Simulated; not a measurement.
Q: Species: Sg2+. Configuration: [Rn] 5f14 6d3 7s1. All-electron calculation, scalar-relativistic Kohn-Sham, r2SCAN, spin-polarised, spherical densities, finite nucleus; open shells are filled with parallel spins first (spin-orbit coupling, left out, can overturn this in heavy ions); meta-GGA in the generalised Kohn-Sham scheme; Fermi nuclear charge, rms radius 5.97 fm (estimated from 0.836 A^(1/3) + 0.57 fm). Program: a radial shooting solver on a logarithmic mesh with Libxc functionals. Some entries of the table are withheld. Estimate them.

orbital,occ.,eigenvalue (eV),<1/r> (bohr^-1),<r> (bohr)
1s up,1,-165888.4,163.2,0.01087
1s down,1,-165888.4,163.2,0.01087
2s up,1,-32938.70,38.59,0.04557
2s down,1,-32938.59,38.59,0.04557
2p up,3,-25674.16,29.10,0.04465
2p down,3,-25674.06,29.10,0.04465
3s up,1,-8714.773,13.95,0.1183
3s down,1,-8714.764,13.95,0.1183
3p up,3,-6753.965,11.36,0.1262
3p down,3,-6753.953,11.36,0.1262
3d up,5,-5416.049,10.31,0.1160
3d down,5,-5415.989,10.31,0.1160
4s up,1,-2426.661,6.107,0.2529
4s down,1,-2426.582,6.107,0.2529
4p up,3,-1789.088,5.123,0.2792
4p down,3,-1789.027,5.123,0.2792
4d up,5,-1276.815,4.600,0.2884
4d down,5,-1276.733,4.600,0.2884
4f up,7,-780.1975,4.249,0.2763
4f down,7,-780.1171,4.249,0.2762
5s up,1,-603.1322,2.846,0.5077
5s down,1,-602.9107,2.846,0.5077
5p up,3,-396.3473,2.381,0.5803
5p down,3,-396.1745,2.380,0.5804
5d up,5,-215.0600,2.020,0.6620
5d down,5,-214.9103,2.020,0.6619
6s up,1,-110.5885,1.238,1.087
6s down,1,-109.8434,1.247,1.080
6p up,3,-60.1717,0.9450,(1)
6p down,3,-58.2337,0.9648,(2)
5f up,7,(3),1.520,0.8636
5f down,7,(4),1.530,0.8555
7s up,1,-23.1230,0.4854,(5)
6d up,3,-21.4277,0.6191,2.044
7s down,0,-18.5403,0.4667,(6)
6d down,0,-17.6827,0.6344,2.022
7p up,0,-13.3685,0.3670,3.447

A: 
(1) 6p up <r> (bohr): 1.374
(2) 6p down <r> (bohr): 1.348
(3) 5f up eigenvalue (eV): -48.5379
(4) 5f down eigenvalue (eV): -48.0872
(5) 7s up <r> (bohr): 2.614
(6) 7s down <r> (bohr): 2.719

The calculation behind this took 0.36 s of wall time on one thread (processor not recorded).
